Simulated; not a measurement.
Correlation energies from several functionals, in hartree. Species: Og [Rn] 5f14 6d10 7s2 7p6; Ga+ [Ar] 3d10 4s2; Te+ [Kr] 4d10 5s2 5p3. All-electron calculation, non-relativistic Kohn-Sham, exchange-only B88, spin-polarised, spherical densities, point nucleus. Program: a radial shooting solver on a logarithmic mesh with Libxc functionals. Every spin shell is full or empty, so the densities are truly spherical. Functionals are evaluated on that one density, not self-consistently.

functional	Og	Ga+	Te+
PW92	-12.883	-2.7128	-4.8945
VWN5	-12.931	-2.7255	-4.9163
PZ	-12.905	-2.7090	-4.8913
Chachiyo	-12.759	-2.6720	-4.8296
PBEsol	-8.7200	-1.6398	-3.0923
P86	-8.7816	-1.6270	-3.0994
OP (B88)	-6.4958	-1.4029	-2.5012
TPSS	-7.8492	-1.4340	-2.7330
revTPSS	-7.9039	-1.4571	-2.7657
Tao-Mo	-7.7185	-1.3650	-2.6398

Timing: 3 timed runs behind this needed 0.18 to 0.33 s of wall time each, on one thread (processor not recorded).
